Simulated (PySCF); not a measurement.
Isomers of [C7H8P]- (charge -1), one GFN2-xTB conformer each. Single-point energies are computed at PBE0/pcSseg-1 (PySCF, gas phase, no added dispersion term), electronic only.

Task: Rank them by PBE0/pcSseg-1 energy, lowest first (kcal/mol).
A. `[PH-:1][CH2:2][c:3]1[cH:4][cH:5][cH:6][cH:7][cH:8]1` (charge -1) with H–P1–C2–C3 -63°, P1–C2–C3–C4 -84°
B. `[CH3:1][P-:2][c:3]1[cH:4][cH:5][cH:6][cH:7][cH:8]1` (charge -1) with C1–P2–C3–C4 180°
C. `[CH3:1][c:2]1[cH:3][cH:4][cH:5][c:6]([PH-:7])[cH:8]1` (charge -1) with C5–C6–P7–H 180°
D. `[CH2:1]=[CH:2][c:3]1[cH:4][p-:5][cH:6][c:7]1[CH3:8]` (charge -1) with C1–C2–C3–C4 -2°
E. `[CH2:1]=[CH:2][c:3]1[p-:4][cH:5][cH:6][c:7]1[CH3:8]` (charge -1) with C1–C2–C3–P4 -3°
F. `[CH2:1]=[CH:2][c:3]1[cH:4][cH:5][c:6]([CH3:7])[p-:8]1` (charge -1) with C1–C2–C3–C4 180°

Result: C (0.0), B (1.6), D (4.4), F (4.7), E (5.3), A (14.2).

Neighbours under 5.0 kcal/mol apart (Cc1cccc([PH-])c1 and C[P-]c1ccccc1; C[P-]c1ccccc1 and C=Cc1c[p-]cc1C; C=Cc1c[p-]cc1C and C=Cc1ccc(C)[p-]1; C=Cc1ccc(C)[p-]1 and C=Cc1[p-]ccc1C) can change places with a better method, another conformer or zero-point energy. GFN2-xTB itself gives, in the same order: 0.0, 9.0, 11.8, 14.0, 13.3, 11.7. Both levels put the same isomer lowest; measured from each level's own lowest isomer, the values differ by up to 9.3 kcal/mol (C=Cc1ccc(C)[p-]1: 14.0 against 4.7).

Task: As an exercise, what shares would exp(−E/RT) give at 1000 K from these electronic energies alone (no entropy, no degeneracies)?

Result: RT = 1.987 kcal/mol: Cc1cccc([PH-])c1 58.6 %, C[P-]c1ccccc1 25.7 %, C=Cc1c[p-]cc1C 6.3 %, C=Cc1ccc(C)[p-]1 5.4 %, C=Cc1[p-]ccc1C 4.1 %, [PH-]Cc1ccccc1 under 0.1 %.

Timing: 6 timed runs behind this (PBE0/pcSseg-1 NMR shielding; inputs of 16 atoms) needed 24 to 82 s of wall time each (median 29 s), on one thread of Arm Neoverse V1 or Arm Neoverse V2 (where recorded). Some hosts were shared with other jobs, which can slow a run.
